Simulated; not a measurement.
The first iterations of a band of FH5HfO4 (11 atoms, charge 0, multiplicity 1).

The calculation used an electronic-structure code, RKS PBE0-D4/def2-SVP.

```json
{"movable images": "9", "climbing image": "yes", "spring": "5.0 eV/Å²", "optimiser": "quadratic models (default)", "start path": "through a guess of the saddle point", "force threshold": "0.03 eV/Å", "iteration limit": "60", "end points": "relaxed"}
```

Initial state:

```xyz
11
Properties=species:S:1:pos:R:3
Hf -0.073 -0.038 0.133
O -0.067 0.148 2.187
H -0.450 -0.289 2.948
O 1.596 -0.491 -0.719
H 2.466 -0.471 -1.110
O -1.119 1.249 -0.844
H -1.514 1.975 -1.319
O -1.105 -1.665 0.036
H -1.531 -2.457 -0.281
F 1.072 1.788 1.129
H 0.691 1.291 1.926
```

Final state:

```xyz
11
Properties=species:S:1:pos:R:3
Hf 0.374 -0.119 0.172
O -0.797 0.479 2.159
H -1.256 1.234 1.750
O 1.372 -0.110 -1.479
H 1.940 -0.225 -2.236
O -0.892 1.385 -0.204
H -1.050 1.832 -1.039
O -0.402 -1.882 0.284
H -0.935 -2.662 0.416
F 1.779 0.265 1.469
H -0.165 0.843 2.793
```

| iteration | highest image above the first end (eV) | largest band force component (eV/Å) |
| --- | --- | --- |
| 1 | 5.032 | 27.816 |
| 2 | 2.140 | 3.353 |
| 3 | 1.201 | 2.194 |
| 4 | 0.320 | 1.284 |
| 5 | 0.129 | 1.555 |
| 6 | 0.082 | 0.968 |
| 7 | 0.029 | 0.796 |
| 8 | 0.020 | 0.781 |
| 9 | 0.009 | 1.539 |
| 10 | 0.008 | 0.670 |
| 11 | 0.007 | 0.705 |
| 12 | 0.005 | 0.554 |
| 13 | 0.003 | 0.804 |
| 14 | 0.000 | 0.256 |
| 15 | 0.003 | 0.330 |

**Question.** Does the band converge within its limit, and where does its top end?

**Answer.** The forces met the threshold. It ended after 45 iterations with the highest image 0.002 eV above the first end. The top lies less than 8 meV above the higher end, about what the thresholds resolve: that end is a shoulder or a very shallow well. A vibrational analysis at the climbing image gives one clearly imaginary mode, 170i cm⁻¹, and a faint second one (13i cm⁻¹) that may be numerical noise or a soft torsion: probably a first-order saddle point. The orbitals stay closed-shell, which can raise the energy where a bond breaks towards radicals; this wasn't checked here.

Run time: 17 min on 4 threads of Arm Neoverse V1, with other jobs on the host, peak memory 0.36 GiB.
